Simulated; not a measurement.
Energy profile

The step: CH₅AlO₂S ([CH3][O][Al]([OH])[SH]) → AlHSO ([OH][Al][S]) + CH₄O ([CH3][OH]) (still joined by a long Al–O bond); bonds formed: O2–H5; bonds broken: S4–H5; bonds weakened to dative contacts: Al1–O2 (atoms numbered as in the saddle structure below).

| atom | x (Å) | y (Å) | z (Å) |
| --- | --- | --- | --- |
| Al1 | -1.1188 | -0.4279 | 0.7121 |
| O2 | -0.1335 | 0.3678 | -0.5845 |
| C3 | 1.2516 | 0.4990 | -0.8690 |
| S4 | -2.0351 | 1.3916 | 1.1344 |
| H5 | -0.7590 | 1.2586 | -0.1078 |
| O6 | -0.8012 | -2.0616 | 0.9529 |
| H7 | 1.7607 | 1.0371 | -0.0650 |
| H8 | 1.3728 | 1.0446 | -1.8052 |
| H9 | 1.6892 | -0.4945 | -0.9727 |
| H10 | -1.2268 | -2.6147 | 1.6050 |

Electronic energies by CCSD(T) at an estimated basis limit (MP2 extrapolated from triple and quadruple zeta, plus CCSD(T) − MP2 in triple zeta), on PBE0-D4/def2-TZVP structures; CH5AlO2S, closed shell; no counterpoise correction. Basis: def2-TZVPP and def2-QZVPP; cores frozen in the correlated methods. Extrapolation: Hartree–Fock as exp(−7.88 √X), correlation as X^−2.97.

Q: Give the profile in kJ/mol, counted from the start structure. (Judge from chemistry; the value comes from the calculation.)

A: Computed:
```
                                                                                                                            point  kJ/mol
                                                                                                                  start structure     0.0
                                                                                                                           saddle   148.9
                                                                                                                    end structure   111.5
separated: AlHSO (linked as [OH][Al][S]; Al1, S4, O6, H10; singlet) + CH4O (linked as [CH3][OH]; O2, C3, H5, H7, H8, H9; singlet)   246.1
```

The T1 diagnostic stays at or below 0.016.

For scale, one of the runs: CCSD(T)/def2-TZVPP, 247 basis functions, launched by `dft run in.yaml --threads 4 --pin off --events-out ev --progress --plain --max-ram 9574MiB`. Hardware: 4 CPU threads of an Intel Xeon, shared host. Wall time 2.6 min; peak host memory 5 GiB.
